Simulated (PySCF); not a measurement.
Isomers of [C7H16PSi]+.

All values: PBE0/pcSseg-1 (PySCF) at GFN2-xTB geometries, gas phase, one conformer each.

Problem. Rank by the lowest Hirshfeld charge on any atom, highest value first.
A. `[CH3:1][C:2]([CH3:3])([CH3:4])[C:5]1=[CH:6][P@@H+:7]1[CH2:8][SiH3:9]` (charge +1) with C6–P7–C8–Si9 70°
B. `[CH2:1]=[CH:2][Si@H:3]1[CH2:4][CH2:5][P@@H+:6]([CH3:7])[CH2:8][CH2:9]1` (charge +1) with C1–C2–Si3–C4 -127°, C2–Si3–C4–C5 172°, Si3–C4–C5–P6 -58°, C4–C5–P6–C7 -65°, C5–P6–C8–C9 -60°
C. `[CH2:1]=[CH:2][P@@H+:3]1[CH2:4][CH2:5][C@@H:6]([CH3:7])[C@H:8]1[SiH3:9]` (charge +1) with C1–C2–P3–C4 -128°, C2–P3–C4–C5 -118°, P3–C4–C5–C6 -30°, C4–C5–C6–C7 -72°, C5–C6–C8–Si9 -168°
D. `[CH3:1][CH2:2][P@@+:3]1([CH3:4])[CH2:5][CH:6]=[C:7]([SiH3:8])[CH2:9]1` (charge +1) with C1–C2–P3–C4 56°

Solution. D (-0.122 e), C (-0.133 e), B (-0.153 e), A (-0.168 e).

Problem. Rank by the highest Hirshfeld charge on any atom, lowest value first.
A. `[CH3:1][C:2]([CH3:3])([CH3:4])[C:5]1=[CH:6][P@@H+:7]1[CH2:8][SiH3:9]` (charge +1) with C6–P7–C8–Si9 70°
B. `[CH2:1]=[CH:2][Si@H:3]1[CH2:4][CH2:5][P@@H+:6]([CH3:7])[CH2:8][CH2:9]1` (charge +1) with C1–C2–Si3–C4 -127°, C2–Si3–C4–C5 172°, Si3–C4–C5–P6 -58°, C4–C5–P6–C7 -65°, C5–P6–C8–C9 -60°
C. `[CH3:1][CH2:2][P@@+:3]1([CH3:4])[CH2:5][CH:6]=[C:7]([SiH3:8])[CH2:9]1` (charge +1) with C1–C2–P3–C4 56°
D. `[CH2:1]=[CH:2][P@@H+:3]1[CH2:4][CH2:5][C@@H:6]([CH3:7])[C@H:8]1[SiH3:9]` (charge +1) with C1–C2–P3–C4 -128°, C2–P3–C4–C5 -118°, P3–C4–C5–C6 -30°, C4–C5–C6–C7 -72°, C5–C6–C8–Si9 -168°

Solution. A (+0.403 e), D (+0.448 e), B (+0.476 e), C (+0.487 e).

All values together:

```tsv
SMILES	HOMO (eV)	LUMO (eV)	lowest IAO charge (e)	highest IAO charge (e)	lowest Hirshfeld charge (e)	highest Hirshfeld charge (e)
C=C[P@@H+]1CC[C@@H](C)[C@H]1[SiH3]	-12.62	-5.29	-0.585 (C)	+1.045 (P)	-0.133 (C)	+0.448 (P)
CC[P@@+]1(C)CC=C([SiH3])C1	-11.45	-3.93	-0.637 (C)	+1.181 (P)	-0.122 (C)	+0.487 (P)
C=C[Si@H]1CC[P@@H+](C)CC1	-11.07	-3.75	-0.640 (C)	+1.063 (P)	-0.153 (C)	+0.476 (P)
CC(C)(C)C1=C[P@@H+]1C[SiH3]	-12.66	-5.30	-0.756 (C)	+0.925 (P)	-0.168 (C)	+0.403 (P)
```

Conformers: `[CH2:1]=[CH:2][P@@H+:3]1[CH2:4][CH2:5][C@@H:6]([CH3:7])[C@H:8]1[SiH3:9]` (charge +1) with C1–C2–P3–C4 -128°, C2–P3–C4–C5 -118°, P3–C4–C5–C6 -30°, C4–C5–C6–C7 -72°, C5–C6–C8–Si9 -168°; `[CH3:1][CH2:2][P@@+:3]1([CH3:4])[CH2:5][CH:6]=[C:7]([SiH3:8])[CH2:9]1` (charge +1) with C1–C2–P3–C4 56°; `[CH2:1]=[CH:2][Si@H:3]1[CH2:4][CH2:5][P@@H+:6]([CH3:7])[CH2:8][CH2:9]1` (charge +1) with C1–C2–Si3–C4 -127°, C2–Si3–C4–C5 172°, Si3–C4–C5–P6 -58°, C4–C5–P6–C7 -65°, C5–P6–C8–C9 -60°; `[CH3:1][C:2]([CH3:3])([CH3:4])[C:5]1=[CH:6][P@@H+:7]1[CH2:8][SiH3:9]` (charge +1) with C6–P7–C8–Si9 70°.

Cost: 4 timed runs behind this (PBE0/pcSseg-1 NMR shielding; inputs of 25 atoms) took 50 s to 2.5 min of wall time each, on one thread of Arm Neoverse V1 or Arm Neoverse V2 (where recorded). Some hosts were shared with other jobs.
